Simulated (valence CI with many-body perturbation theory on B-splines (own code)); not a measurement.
## Pa LXXIX in three bases

Computed by relativistic CI+MBPT: three valence electrons over a frozen Dirac-Fock core [Ne], radial functions for each j: 9 s, 9 p, 8 d, 6 f, 3 g, 1 h, with the one-electron correlation potential Σ1, the two-electron term Σ2, the three-electron term Σ3, Breit, model QED; selected CI, second order for the rest, scaled by the run's own slope (own B-spline code, finite nucleus).

No measured spectrum was set against this ion. As an estimate, large intervals hold to a few tenths of a per cent, small ones and those within an open d or f shell to about a per cent.

The reference run has the lowest level (3s^2 3p1/2) J=1/2 and an ionisation energy of 11285.2 eV. Its largest variational space holds 8364 state functions.

Levels are named by their leading jj configuration (3d3/2^4 stands for four electrons in 3d with j = 3/2), which in mixed levels can hold well under half, so a name can repeat and another be missing. Letters in brackets count levels of one name in rising energy.

Changed runs:
A. basis 6 s, 6 p, 5 d, 3 f, 1 g
B. basis 5 s, 5 p, 4 d, 2 f

Excitation energies of the reference run in cm⁻¹, and shifts in cm⁻¹:

```tsv
Level	Reference	A	B
(3s 3p1/2^2) J=1/2	1921780	-79	-145
(3s^2 3p3/2) J=3/2	8053700	-42	-125
(3s 3p1/2 3p3/2) J=3/2 [a]	9637830	-254	-749
(3s 3p1/2 3p3/2) J=5/2	9835960	-58	-210
(3s 3p1/2 3p3/2) J=3/2 [b]	10018400	-50	-169
(3s 3p1/2 3p3/2) J=1/2	10155700	-34	-21
(3s^2 3d3/2) J=3/2	10551300	+287	+921
(3s 3p1/2 3d3/2) J=3/2 [a]	11818100	-158	-493
(3p1/2^2 3p3/2) J=3/2	11991100	-127	-277
(3s 3p1/2 3d3/2) J=5/2	12041700	+86	+134
(3s^2 3d5/2) J=5/2	12135200	+241	+628
(3s 3p1/2 3d3/2) J=1/2	12335700	+186	+490
Ionisation energy (eV)	11285.2	-0.022	-0.08
```

Run times: 3 timed runs behind this took 7.3 to 13 s of wall time each, on one thread of Arm Neoverse V2. The hosts were shared, so the times are rough.
